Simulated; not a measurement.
Species: Zr4+. Configuration: [Kr].

Method: non-relativistic Kohn-Sham, exchange-only PBE, spin-polarised, spherical densities, point nucleus; relativity is left out, which matters for an element this heavy; computed with a radial shooting solver on a logarithmic mesh with Libxc functionals.

Energy parts (eV):
| part | energy |
|---|---|
| total | -96213.163 |
| kinetic | 96213.163 |
| electron-nucleus | -227698.459 |
| Hartree | 38235.678 |
| exchange | -2963.545 |

Orbitals (lengths in bohr, moments of r in powers of bohr):
| orbital | occ. | eigenvalue (eV) | <1/r> | <r^2> | <r^4> | <r> |
|---|---|---|---|---|---|---|
| 1s | 2 | -17463.58 | 39.49 | 0.001948 | 9.618e-06 | 0.03815 |
| 2s | 2 | -2418.584 | 8.862 | 0.03294 | 0.001856 | 0.1674 |
| 2p | 6 | -2220.164 | 8.852 | 0.02518 | 0.001255 | 0.1437 |
| 3s | 2 | -429.4577 | 3.034 | 0.2531 | 0.09955 | 0.4700 |
| 3p | 6 | -354.9642 | 2.938 | 0.2539 | 0.1058 | 0.4670 |
| 3d | 10 | -219.2289 | 2.744 | 0.2458 | 0.1190 | 0.4510 |
| 4s | 2 | -91.7792 | 1.109 | 1.668 | 4.150 | 1.215 |
| 4p | 6 | -71.1716 | 1.004 | 2.006 | 6.198 | 1.327 |

The highest occupied level is 4p at -71.172 eV. Summed over all electrons, <r^2> = 20.08 bohr^2, which gives a Langevin (diamagnetic) susceptibility term of -15.9 x 10^-6 cm^3/mol. The density falls to 0.001 e/bohr^3 at r = 2.92 bohr.

The run behind this took 0.2 s on one thread (processor not recorded).
